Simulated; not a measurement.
Starting geometry of a relaxation: C2H9NSi2 (intended: SMILES N[C@@H]1C[SiH2][SiH2]1), torsions set: H6-N1-C2-Si5 = -120 deg.

```xyz
14

N     -1.6197     1.1599    -0.1790
C     -0.9586    -0.1314     0.0067
C      0.0149    -0.1339     1.2097
Si     1.6242    -0.4773     0.3146
Si     0.2452    -0.4803    -1.3908
H     -1.3927     1.7612     0.6460
H     -1.2300     1.6362    -1.0256
H     -1.7087    -0.9478     0.0865
H     -0.2208    -0.9578     1.9159
H      0.0587     0.8429     1.7370
H      2.1668    -1.8090     0.6210
H      2.5289     0.6816     0.3195
H      0.4352     0.6713    -2.2853
H      0.0568    -1.8157    -1.9762
```
Charge 0, spin multiplicity 1.

**Question.** Describe the outcome of relaxing it with PBE0/def2-TZVP, restricted as run.

**Answer.** After 19 energy evaluations the energy has fallen by 17.1 kcal/mol and the intended bonds are there. The end point (C1): minimum. The set torsions now read -177°.

Final geometry:
```xyz
14

N     -1.9539     0.8081    -0.1929
C     -0.8282    -0.0797    -0.0038
C      0.2514     0.2754     1.0629
Si     1.6916    -0.7721     0.3809
Si     0.3510    -0.3932    -1.4823
H     -2.4720     0.9357     0.6695
H     -1.6469     1.7236    -0.4970
H     -1.2250    -1.0723     0.2502
H     -0.0713     0.1190     2.0959
H      0.5329     1.3301     0.9579
H      1.6791    -2.1710     0.8904
H      3.0599    -0.2122     0.5382
H      0.6803     0.8970    -2.1568
H     -0.0487    -1.3883    -2.5131
```

Bonds are judged by distance (1.2 times the sum of covalent radii, 1.32 for bridging hydrogen, 1.5 where pieces are held stiffly; atoms across a flat four-ring of two O, N, S or halogen bridges, and doubly bridged s-block atoms, are not joined).
